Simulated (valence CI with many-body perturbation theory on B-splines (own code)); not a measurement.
## Energy levels of Bh26+

Method: configuration interaction combined with many-body perturbation theory (CI+MBPT): three valence electrons over a frozen Dirac-Fock core [Xe] 4f14 5d10, a basis of 7 s, 7 p, 7 d, 7 f, 4 g, 2 h functions for each j, with the one-electron correlation potential Σ1 (screened to all orders), the two-electron term Σ2, the three-electron term Σ3, Breit, model QED; selected single and double excitations, second order for the rest, scaled by the run's own slope (own B-spline code, finite nucleus).

No measured spectrum was set against this ion. As an estimate, large intervals hold to a few tenths of a per cent, small ones and those within an open d or f shell to about a per cent. Excitations out of the core, of the other parity, are not computed and may begin above about 142 eV (a cautious bound); beyond it only levels of the ground parity were kept, without lifetimes. The start configuration was taken from a lighter ion of the sequence.

Levels 181 to 191 of 191, with energies above the lowest level, (5f5/2^2 6s) J=7/2. "Leading %" is the weight of the configuration and term that name the level; weights of strongly mixed levels are sums over their largest components and can fall short. In the jj column 3d3/2^4 stands for four electrons in 3d with j = 3/2.

```tsv
No.	Configuration	Term	J	E (eV)	Leading %	g	Second component	Leading jj
181	5f²6d	⁴K	13/2	174.39	69	0.978	12 % 5f²6d ²K	5f5/2 5f7/2 6d3/2 (96 %)
182	5f²6d	⁴G	7/2	174.59	49	1.047	14 % 5f²6d ²F	5f5/2 5f7/2 6d3/2 (97 %)
183	5f²6d	⁴H	9/2	174.78	34	0.994	21 % 5f²6d ²H	5f5/2 5f7/2 6d3/2 (97 %)
184	5f²6d	²D	5/2	175.06	36	1.168	26 % 5f²6d ⁴P	5f5/2 5f7/2 6d3/2 (98 %)
185	5f²6d	⁴D	3/2	175.16	30	1.280	25 % 5f²6d ²P	5f5/2 5f7/2 6d3/2 (89 %)
186	5f²6d	²I	11/2	175.35	26	1.004	14 % 5f²6d ²H	5f5/2 5f7/2 6d3/2 (90 %)
187	5f²6d	²G	7/2	175.52	33	1.049	14 % 5f²6d ²F	5f5/2 5f7/2 6d3/2 (98 %)
188	5f²6d	⁴H	9/2	175.73	43	1.028	19 % 5f²6d ²G	5f5/2 5f7/2 6d3/2 (95 %)
189	5f²6d	⁴F	5/2	175.89	36	1.072	18 % 5f²6d ⁴D	5f5/2 5f7/2 6d3/2 (98 %)
190	6s²6d	²D	3/2	175.92	36	0.861	20 % 5f²6d ⁴F	5f5/2^2 6d3/2 (45 %)
191	5f²6d	⁴G	7/2	176.07	32	1.035	20 % 5f²6d ⁴F	5f5/2 5f7/2 6d3/2 (98 %)
```

Where two levels of one J and parity lie close, their mixing, g and order are uncertain.

Cost: the calculation behind this took 2 min (wall time) on one thread of Intel Xeon at 2.3 GHz. The host was shared with other jobs, which can slow a run.
